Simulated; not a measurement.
**Reading a saddle point**

A first-order saddle point of C₂H₈BNO, closed shell, PBE0-D4/def2-TZVP, with one imaginary mode of 1548i cm⁻¹:

```xyz
13
angstrom
B -0.6082 0.6839 0.3820
N 0.9174 0.4470 0.0242
C 1.4680 -0.9022 0.0522
O -0.4786 1.3881 1.4757
H 0.7471 1.1139 1.0733
C -1.8090 0.1277 -0.4485
H 1.2569 0.9732 -0.7735
H 2.5596 -0.8796 0.0619
H 1.1371 -1.4949 -0.8058
H 1.1320 -1.4028 0.9623
H -1.8097 0.5343 -1.4657
H -1.7480 -0.9609 -0.5552
H -2.7646 0.3722 0.0171
```

Basis: def2-TZVPP and def2-QZVPP; cores frozen in the correlated methods. Extrapolation: Hartree–Fock as exp(−7.88 √X), correlation as X^−2.97.

Which contacts change along the imaginary mode, and what lies on either side? (A judgement: the text doesn't fix the answer.)

By the calculation: The step is C₂H₈BNO ([CH3][NH][B]([CH3])[OH]) → CH₃BO ([CH3][B][O]) + CH₅N ([CH3][NH2]) (still joined by a long B–N bond), with the molecules in contact on both sides. Shortening one way: N2–H5; lengthening the same way: B1–N2, O4–H5.
```json
{"pair": "N2–H5", "one side (Å)": "2.52", "saddle (Å)": "1.25", "other side (Å)": "1.02"}
{"pair": "B1–N2", "one side (Å)": "1.41", "saddle (Å)": "1.58", "other side (Å)": "1.73"}
{"pair": "O4–H5", "one side (Å)": "0.96", "saddle (Å)": "1.32", "other side (Å)": "2.34"}
```

Which side is lower, and how far does the saddle lie above each? (An estimate is asked for; the value comes from the calculation.)

The calculation gives: The side with B1–N2, O4–H5 short is lower by 28.18 kcal/mol; the saddle lies 45.82 kcal/mol above it and 17.64 kcal/mol above the other (CCSD(T) at an estimated basis limit (MP2 extrapolated from triple and quadruple zeta, plus CCSD(T) − MP2 in triple zeta); electronic energies).

No T1 diagnostic of these runs exceeds 0.015.

Labels in which every atom is bracketed show which atoms are joined, not bond orders.

For scale, one of the runs: CCSD(T)/def2-TZVPP, 267 basis functions, launched by `dft run in.yaml --threads 8 --pin off --events-out ev --progress --plain --max-ram 19148MiB`. Time: 100 s of wall clock on 8 CPU threads of an Arm Neoverse V1; the host was shared. Peak host memory: 7.2 GiB.
